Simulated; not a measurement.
Task: The mean radii <r> (bohr) of the occupied orbitals of an atom or ion are listed with their occupations. Method: scalar-relativistic Kohn-Sham, PBE, spin-polarised, spherical densities, point nucleus; computed with a radial shooting solver on a logarithmic mesh with Libxc functionals.

| orbital | occ. | <r> |
|---|---|---|
| 1s up | 1 | 0.01176 |
| 1s down | 1 | 0.01176 |
| 2s up | 1 | 0.04938 |
| 2s down | 1 | 0.04938 |
| 2p up | 3 | 0.04751 |
| 2p down | 3 | 0.04751 |
| 3s up | 1 | 0.1278 |
| 3s down | 1 | 0.1278 |
| 3p up | 3 | 0.1345 |
| 3p down | 3 | 0.1345 |
| 3d up | 5 | 0.1230 |
| 3d down | 5 | 0.1230 |
| 4s up | 1 | 0.2733 |
| 4s down | 1 | 0.2733 |
| 4p up | 3 | 0.2987 |
| 4p down | 3 | 0.2986 |
| 4d up | 5 | 0.3076 |
| 4d down | 5 | 0.3075 |
| 4f up | 7 | 0.2950 |
| 4f down | 7 | 0.2947 |
| 5s up | 1 | 0.5361 |
| 5s down | 1 | 0.5349 |
| 5p up | 3 | 0.5941 |
| 5p down | 3 | 0.5935 |
| 5d up | 5 | 0.6466 |
| 5d down | 1 | 0.6468 |

Name the element and its charge. Open shells, if any, are filled with parallel spins first.

Result: Z = 101, mendelevium, charge +27: Md27+ in [Xe] 4f14 5d6. The 1s radius gives Z: for a bare nucleus <r> = (2 gamma + 1)/(2Z) with gamma = sqrt(1 - (Z/c)^2), 0.01164 bohr for Z = 101, and screening makes it slightly larger (0.01176 here). The occupations add up to 74, and the charge is Z minus that.

Time and hardware: the calculation behind this took 0.34 s of wall time on one thread (processor not recorded).
